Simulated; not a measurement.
Isomers of C$_{4}$H$_{4}$CuO$_{10}$²⁻ (doublet), relaxed with r2SCAN-D4/def2-SVP; total energies from the program at RPA@PBE/def2-TZVP.

```
isomer                                                                                                        description  energy (Eh)
     A  point group not assigned; 8 × C–O 1.22 to 1.30 Å; 4 × Cu–O 1.95 to 1.99 Å; 2 × C–C 1.57 Å; 4 × H–O 0.97 to 0.99 Å  -2546.66839
     B                           point group C2h; 8 × C–O 1.22 to 1.30 Å; 4 × Cu–O 1.97 Å; 2 × C–C 1.57 Å; 4 × H–O 0.97 Å  -2546.65861
```

Correlated methods freeze 23 core orbitals. A multiply charged anion in the gas phase is held together partly by the finite basis.

Q: Work out the relative energies (1 Eh = 2625.5 kJ/mol) and the Boltzmann populations at 298 K from electronic energies alone (R = 8.314 J/mol/K).

A: ΔE: A 0.0, B 25.7 kJ/mol. RT = 2.48 kJ/mol. Factors exp(−ΔE/RT): A 1, B 3.16e-05; sum 1.000. Populations: A 100.0 %, B 0.0 %. Zero-point energy, vibrational entropy and symmetry numbers are left out and can shift these; an error of 4 kJ/mol changes a ratio by a factor of 5.0. Over the other density-functional and correlated levels in def2 sets, the gap between A and B ranges from 28 to 36 kJ/mol.

Two timed runs behind this (inputs of 19 atoms) took 13 s of wall time each, on one NVIDIA H100 GPU, with 2 threads of AMD EPYC 7R13. Launch command: `dft run in.yaml --threads 2 --pin off --events-out ev --progress --plain --max-ram 32768MiB --backend cuda --devices 0, --max-vram 18GiB`. The hosts and some GPUs were shared, so the times are rough. The program was a development build.
